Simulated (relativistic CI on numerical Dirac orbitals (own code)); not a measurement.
**Radial parameters of Fr XXXIII**

Computed by Dirac-Coulomb-Breit CI, KLI orbitals optimised for each configuration, model QED, unscaled Slater integrals (own radial code, finite nucleus).

Slater integrals F^k, G^k are unscaled and averaged over j, outside the closed core [Ar] 3d10 4d10; ζ comes from projecting the Hamiltonian with its Breit term on Σ l·s of the shell.

- 4s2.4p6.4f9: F^2(4f,4f) = 293910, F^4(4f,4f) = 191250, F^6(4f,4f) = 139740, ζ(4f) = 20158 cm⁻¹; <r>(4f) = 0.3554, <r^2>(4f) = 0.1451 (bohr units).
- 4s2.4p6.4f8.5s: F^2(4f,4f) = 296480, F^4(4f,4f) = 193030, F^6(4f,4f) = 141080, ζ(4f) = 20553, G^3(4f,5s) = 41136 cm⁻¹; <r>(4f) = 0.3528, <r^2>(4f) = 0.1429, <r>(5s) = 0.6367, <r^2>(5s) = 0.452 (bohr units).
- 4s2.4p6.4f7.5s2: F^2(4f,4f) = 299220, F^4(4f,4f) = 194930, F^6(4f,4f) = 142510, ζ(4f) = 20953 cm⁻¹; <r>(4f) = 0.3501, <r^2>(4f) = 0.1406 (bohr units).

Averages of the first 7 configurations, taken without configuration mixing, which lowers the lowest level and can move excited configurations by several eV; other configurations of the list can lie among them:

| Configuration | Parity | States | Average energy above the lowest level (eV) |
| --- | --- | --- | --- |
| 4s2.4p6.4f9 | odd | 2002 | 30.8 |
| 4s2.4p6.4f8.5s | even | 6006 | 215.2 |
| 4s2.4p6.4f7.5s2 | odd | 3432 | 412.1 |
| 4s2.4p5.4f10 | odd | 6006 | 670.1 |
| 4s.4p6.4f10 | even | 2002 | 937.5 |
| 4s2.4p6.4f8.6s | even | 6006 | 628.2 |
| 4p6.4f11 | odd | 364 | 1847.3 |

The run behind this took 1.3 s of wall time on one thread (processor not recorded).
